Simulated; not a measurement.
The nobelium ion No+ inside a hard spherical wall (all orbitals vanish at R), configuration held at [Rn] 5f14 7s1 and not refilled when levels cross. All-electron calculation, scalar-relativistic Kohn-Sham, PBE, spin-polarised, spherical densities, finite nucleus; open shells are filled with parallel spins first (spin-orbit coupling, left out, can overturn this in heavy ions); Fermi nuclear charge, rms radius 5.9 fm (estimated from 0.836 A^(1/3) + 0.57 fm). Program: a radial shooting solver on a logarithmic mesh with Libxc functionals. Eigenvalues in eV for spin up, with the zero of energy where the potential of the charges vanishes at infinity; a dash marks a level that is unbound or too diffuse for the functional's potential to be trusted. A positive occupied level is held by the wall or, in an anion where self-interaction has pushed it up, behind a barrier. The pressure on the wall is -dE/dV.

| R (bohr) | E (hartree) | kinetic (hartree) | e(6s) | e(6p) | e(5f) | e(7s) | e(6d, empty) | e(7p, empty) | pressure (GPa) |
|---|---|---|---|---|---|---|---|---|---|
| free | -36541.4083 | 45155.972 | -70.697 | -32.726 | -12.837 | -10.101 | -6.270 | -5.418 | 0 |
| 20 | -36541.4083 | 45155.972 | -70.697 | -32.726 | -12.837 | -10.101 | -6.270 | -5.418 | < 0.0001 |
| 12 | -36541.4083 | 45155.972 | -70.696 | -32.726 | -12.836 | -10.100 | -6.268 | -5.405 | 0.000155 |
| 10 | -36541.4082 | 45155.973 | -70.688 | -32.717 | -12.828 | -10.092 | -6.255 | -5.326 | 0.00403 |
| 7 | -36541.4014 | 45156.036 | -70.465 | -32.504 | -12.608 | -9.794 | -5.931 | -4.169 | 0.414 |
| 6 | -36541.3844 | 45156.152 | -70.137 | -32.197 | -12.282 | -9.187 | -5.419 | -2.539 | 1.90 |
| 5 | -36541.3257 | 45156.487 | -69.399 | -31.522 | -11.536 | -7.387 | -4.158 | 1.427 | 9.83 |
| 4 | -36541.0873 | 45157.738 | -67.429 | -29.726 | -9.455 | -1.485 | -0.633 | 12.274 | 69.3 |
| 3 | -36539.6916 | 45164.739 | -60.298 | -22.425 | -1.399 | 22.512 | 12.220 | 48.746 | 852 |
| 2 | -36525.6643 | 45224.778 | -22.276 | 25.735 | 39.880 | 160.06 | 83.935 | 222.34 | 23700 |

Time and hardware: 10 timed runs behind this took 0.3 to 0.37 s of wall time each (median 0.35 s), on one thread (processor not recorded).
